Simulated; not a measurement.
Computed with an electronic-structure code on PBE0-D4/def2-TZVP structures; ΔE is electronic, products minus reactants. CCSD(T)/CBS is the MP2 limit (def2-TZVPP, def2-QZVPP) plus CCSD(T) − MP2 in def2-TZVPP, frozen cores. This one scheme is used for every species. Functionals use def2-TZVPP. B3LYP here is the variant with VWN-RPA as its local correlation; programs differ in this. HSE06 is defined as in plane-wave codes. def2 core potentials past Kr. For I outer-core shells are correlated without core-valence functions, which leaves a few kJ/mol of doubt a bond. Each species was taken in one conformer, which may not be the lowest.

Consider the ligand exchange at the Si–I bond: `N[SiH](S)I` + CH₃OH → `CO[SiH](N)S` + HI.

```json
{"level": "LDA (SPW92)", "ΔE (kcal/mol)": "-3.8", "difference from CCSD(T)/CBS": "-0.4"}
{"level": "PBE-D4", "ΔE (kcal/mol)": "-1.2", "difference from CCSD(T)/CBS": "2.2"}
{"level": "revPBE-D4", "ΔE (kcal/mol)": "-1.5", "difference from CCSD(T)/CBS": "1.9"}
{"level": "BLYP-D4", "ΔE (kcal/mol)": "-4.6", "difference from CCSD(T)/CBS": "-1.2"}
{"level": "r2SCAN-D4", "ΔE (kcal/mol)": "-3.8", "difference from CCSD(T)/CBS": "-0.4"}
{"level": "B97M-V", "ΔE (kcal/mol)": "-6.3", "difference from CCSD(T)/CBS": "-2.9"}
{"level": "PBE0-D4", "ΔE (kcal/mol)": "-1.7", "difference from CCSD(T)/CBS": "1.7"}
{"level": "r2SCANh-D4", "ΔE (kcal/mol)": "-3.8", "difference from CCSD(T)/CBS": "-0.4"}
{"level": "r2SCAN0-D4", "ΔE (kcal/mol)": "-3.7", "difference from CCSD(T)/CBS": "-0.3"}
{"level": "HSE06-D4", "ΔE (kcal/mol)": "-1.5", "difference from CCSD(T)/CBS": "1.9"}
{"level": "BHLYP-D4", "ΔE (kcal/mol)": "-5.1", "difference from CCSD(T)/CBS": "-1.7"}
{"level": "CAM-B3LYP-D4", "ΔE (kcal/mol)": "-6.9", "difference from CCSD(T)/CBS": "-3.5"}
{"level": "ωB97X-V", "ΔE (kcal/mol)": "-5.0", "difference from CCSD(T)/CBS": "-1.6"}
{"level": "ωB97M-V", "ΔE (kcal/mol)": "-4.9", "difference from CCSD(T)/CBS": "-1.5"}
{"level": "PBE-QIDH", "ΔE (kcal/mol)": "-2.9", "difference from CCSD(T)/CBS": "0.5"}
{"level": "PBE", "ΔE (kcal/mol)": "-1.3", "difference from CCSD(T)/CBS": "2.1"}
{"level": "revPBE", "ΔE (kcal/mol)": "-0.4", "difference from CCSD(T)/CBS": "3.0"}
{"level": "r2SCAN", "ΔE (kcal/mol)": "-3.7", "difference from CCSD(T)/CBS": "-0.3"}
{"level": "PBE0", "ΔE (kcal/mol)": "-1.8", "difference from CCSD(T)/CBS": "1.6"}
{"level": "B3LYP", "ΔE (kcal/mol)": "-5.0", "difference from CCSD(T)/CBS": "-1.6"}
{"level": "r2SCANh", "ΔE (kcal/mol)": "-3.7", "difference from CCSD(T)/CBS": "-0.3"}
{"level": "r2SCAN0", "ΔE (kcal/mol)": "-3.6", "difference from CCSD(T)/CBS": "-0.2"}
{"level": "HSE06", "ΔE (kcal/mol)": "-1.6", "difference from CCSD(T)/CBS": "1.8"}
{"level": "BHLYP", "ΔE (kcal/mol)": "-6.2", "difference from CCSD(T)/CBS": "-2.8"}
{"level": "CAM-B3LYP", "ΔE (kcal/mol)": "-7.1", "difference from CCSD(T)/CBS": "-3.7"}
{"level": "LC-ωPBE", "ΔE (kcal/mol)": "-4.2", "difference from CCSD(T)/CBS": "-0.8"}
{"level": "RPA@PBE/def2-TZVPP", "ΔE (kcal/mol)": "-6.8", "difference from CCSD(T)/CBS": "-3.4"}
{"level": "HF/def2-SVP", "ΔE (kcal/mol)": "-5.6", "difference from CCSD(T)/CBS": "-2.2"}
{"level": "MP2/def2-SVP", "ΔE (kcal/mol)": "-4.3", "difference from CCSD(T)/CBS": "-0.9"}
{"level": "CCSD/def2-SVP", "ΔE (kcal/mol)": "-5.7", "difference from CCSD(T)/CBS": "-2.3"}
{"level": "CCSD(T)/def2-SVP", "ΔE (kcal/mol)": "-5.5", "difference from CCSD(T)/CBS": "-2.1"}
{"level": "HF/def2-TZVPP", "ΔE (kcal/mol)": "-6.9", "difference from CCSD(T)/CBS": "-3.5"}
{"level": "MP2/def2-TZVPP", "ΔE (kcal/mol)": "-3.7", "difference from CCSD(T)/CBS": "-0.3"}
{"level": "SCS-MP2/def2-TZVPP", "ΔE (kcal/mol)": "-5.1", "difference from CCSD(T)/CBS": "-1.7"}
{"level": "CCSD/def2-TZVPP", "ΔE (kcal/mol)": "-6.4", "difference from CCSD(T)/CBS": "-3.0"}
{"level": "CCSD(T)/def2-TZVPP", "ΔE (kcal/mol)": "-5.9", "difference from CCSD(T)/CBS": "-2.5"}
{"level": "HF/def2-QZVPP", "ΔE (kcal/mol)": "-7.2", "difference from CCSD(T)/CBS": "-3.8"}
{"level": "MP2/def2-QZVPP", "ΔE (kcal/mol)": "-2.3", "difference from CCSD(T)/CBS": "1.1"}
{"level": "SCS-MP2/def2-QZVPP", "ΔE (kcal/mol)": "-3.8", "difference from CCSD(T)/CBS": "-0.4"}
{"level": "CCSD/CBS(def2)", "ΔE (kcal/mol)": "-3.9", "difference from CCSD(T)/CBS": "-0.5"}
{"level": "CCSD(T)/CBS", "ΔE (kcal/mol)": "-3.4", "difference from CCSD(T)/CBS": "0"}
```

Largest T1 diagnostic among the species: 0.011.

Leaving LDA and LC-ωPBE aside and taking each functional with its dispersion term where it has one, the values spread over 5.7 kcal/mol, from CAM-B3LYP-D4 to PBE-D4. LDA lies −2.5 kcal/mol from PBE without D4. In def2-TZVPP, CCSD(T) changes the Hartree–Fock value by +1.1 kcal/mol (the triples alone add +0.5 kcal/mol) and MP2 changes it by +3.3 kcal/mol.

CCSD(T)/CBS has its own doubt, a few kJ/mol and more with outer-core shells, so smaller differences from it don't rank the levels.

Wall-clock times of runs on species here (2 to 12 atoms): revPBE-D4/def2-TZVPP single point (4 runs), 0.3 to 2 s each on 2 to 4 threads; PBE-D4/def2-TZVPP single point (4 runs), 0.4 to 2.3 s each on 2 to 4 threads; LC-wPBE/def2-TZVPP single point (2 runs), 1.2 to 2.6 s each on 4 threads; r2SCAN-D4/def2-TZVPP single point (4 runs), 0.8 to 4.9 s each on 2 to 4 threads; MP2/def2-QZVPP single point (2 runs), 8.5 to 15 s each on 4 threads; PBE0-D4/def2-TZVP vibrational analysis (4 runs), 3.6 s to 1.9 min each on 2 to 4 threads. They ran on AMD EPYC 9R45 or Arm Neoverse V1 (where recorded). Some hosts were shared, and the program was a development build.
